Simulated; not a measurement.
Consider the ligand exchange at a Ge–Te bond: `[CH3][Zn][Te][GeH2][F]` + `OC(F)(F)F` → `[F][GeH2][O]C(F)(F)F` + `[CH3][Zn][TeH]`.

Calculated with an electronic-structure code (gas phase, PBE0-D4/def2-TZVP geometries, no zero-point term in ΔE). CBS: MP2 limit from def2 TZ/QZ plus the TZ coupled-cluster correction, frozen cores. Elements past krypton have def2 core potentials. For Ge, Te outer-core shells are correlated without core-valence functions, which leaves a few kJ/mol of doubt a bond. Scalar relativity is left out up to krypton. One conformer a species, not always the lowest.

`[CH3][Zn][Te][GeH2][F]`:

Cartesian coordinates in Å:
```
C -2.246 0.821 -0.295
Zn -0.757 -0.051 0.603
Te 0.857 -1.264 2.146
Ge 2.327 -0.786 0.165
F 1.169 0.064 -0.900
H -3.151 0.215 -0.229
H -2.447 1.795 0.155
H -1.995 0.967 -1.348
H 3.460 0.232 0.371
H 2.783 -1.994 -0.668
```

`OC(F)(F)F`:

Z-matrix (Å, degrees):
```
C
F 1 1.340
F 1 1.319 2 108.6
O 1 1.341 2 112.3 3 -120.0
F 1 1.340 2 106.5 3 116.8
H 4 0.964 1 109.1 2 -59.9
```

`[F][GeH2][O]C(F)(F)F`:

Cartesian coordinates in Å:
```
F 1.134 -1.220 -1.551
Ge 1.394 -0.080 -0.283
O -0.036 -0.192 0.792
C -1.281 0.106 0.435
F -1.945 0.616 1.468
F -1.326 1.012 -0.563
F -1.951 -0.967 0.013
H 2.526 -0.580 0.603
H 1.484 1.305 -0.914
```

`[CH3][Zn][TeH]`:

Cartesian coordinates in Å:
```
C 0.066 -1.211 0.692
Zn 0.120 0.603 -0.003
Te 0.192 2.931 -0.891
H -0.565 -1.262 1.582
H -0.342 -1.890 -0.060
H 1.069 -1.551 0.955
H -0.541 2.381 -2.275
```

```json
{"species": "`[CH3][Zn][Te][GeH2][F]`", "CCSD(T)/CBS(def2) energy (Eh)": "-4263.17598"}
{"species": "`OC(F)(F)F`", "CCSD(T)/CBS(def2) energy (Eh)": "-413.21409"}
{"species": "`[F][GeH2][O]C(F)(F)F`", "CCSD(T)/CBS(def2) energy (Eh)": "-2589.77367"}
{"species": "`[CH3][Zn][TeH]`", "CCSD(T)/CBS(def2) energy (Eh)": "-2086.59779"}
```

**Question.** Work out ΔE.

**Answer.** ΔE = (-2589.77367) + (-2086.59779) − (-4263.17598) − (-413.21409) = 0.01861 Eh = +0.51 eV.

Largest T1 diagnostic among the species: 0.013.

The D4 term adds +0.05 eV with B3LYP and +0.03 eV with PBE0; it sums over pairs of atoms, weighted by their polarisabilities, and B3LYP, whose exchange is more repulsive, gets the larger term. In def2-TZVPP, CCSD(T) changes the Hartree–Fock value by +0.11 eV (the triples alone add +0.03 eV) and MP2 changes it by +0.17 eV.

B3LYP here is the variant with VWN-RPA as its local correlation; programs differ in this.

Wall-clock times of runs on species here (6 to 10 atoms): PBE0-D4/def2-TZVPP single point (4 runs), 1.6 to 9 s each on 2 to 4 threads, plus one NVIDIA H100 GPU for one of the runs; PBE0-D4/def2-TZVP relaxation (4 runs), 11 to 49 s each on 2 to 4 threads, plus one NVIDIA H100 GPU for 2 of the runs; CCSD(T)/def2-TZVPP single point (2 runs), 24 to 26 s each on 2 threads, plus one NVIDIA H100 GPU for one of the runs; PBE0-D4/def2-TZVP vibrational analysis (3 runs), 60 to 82 s each on 2 to 4 threads, plus one NVIDIA H100 GPU for one of the runs. They ran on AMD EPYC 7R13 or Arm Neoverse V2 (where recorded). Some hosts and some GPUs were shared, so the times are rough. The program was a development build.
